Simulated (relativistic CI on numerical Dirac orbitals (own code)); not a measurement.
**Radial parameters of Rn⁶⁹⁺**

Calculated at this level of theory: Dirac-Coulomb-Breit CI, orbitals from a KLI potential per configuration, QED by a radiative potential, unscaled Slater integrals (own radial code, finite nucleus).

Slater integrals F^k, G^k are unscaled and averaged over j, outside the closed core [Ne]; ζ comes from projecting the Hamiltonian with its Breit term on Σ l·s of the shell.

- 3s²3p⁵: ζ(3p) = 3.9121e+06 cm⁻¹; <r>(3p) = 0.1518, <r^2>(3p) = 0.0268 (bohr units).
- 3s²3p⁴3d: F^2(3p,3p) = 636570, ζ(3p) = 3.9104e+06, F^2(3p,3d) = 645580, G^1(3p,3d) = 671700, G^3(3p,3d) = 452500, ζ(3d) = 511650 cm⁻¹; <r>(3p) = 0.1519, <r^2>(3p) = 0.02683, <r>(3d) = 0.1359, <r^2>(3d) = 0.02133 (bohr units).
- 3s3p⁵3d: G^1(3s,3p) = 818490, ζ(3p) = 3.9105e+06, G^2(3s,3d) = 530160, F^2(3p,3d) = 645380, G^1(3p,3d) = 671590, G^3(3p,3d) = 452400, ζ(3d) = 513490 cm⁻¹; <r>(3s) = 0.1526, <r^2>(3s) = 0.02671, <r>(3p) = 0.1519, <r^2>(3p) = 0.02684, <r>(3d) = 0.136, <r^2>(3d) = 0.02134 (bohr units).

Averages of the first 10 configurations, taken without configuration mixing, which lowers the lowest level and can move excited configurations by several eV; other configurations of the list can lie among them:

```csv
Configuration,Parity,States,Average energy above the lowest level (eV)
3s²3p⁵,odd,6,251.4
3s²3p⁴3d,even,150,891.7
3s3p⁶,even,2,1010.8
3s3p⁵3d,odd,120,1638.8
3s3p⁴3d²,even,1350,2277.5
3p⁶3d,even,10,2414.2
3s²3p³3d4p,even,1200,4882.4
3s²3p⁴4s,even,30,3949.1
3s3p⁴3d4s,even,600,5325.6
3p⁶4s,even,2,5479.1
```

The calculation behind this took 1.4 s (wall time) on one thread of Arm Neoverse V1. The host was shared with other jobs, which can slow a run.
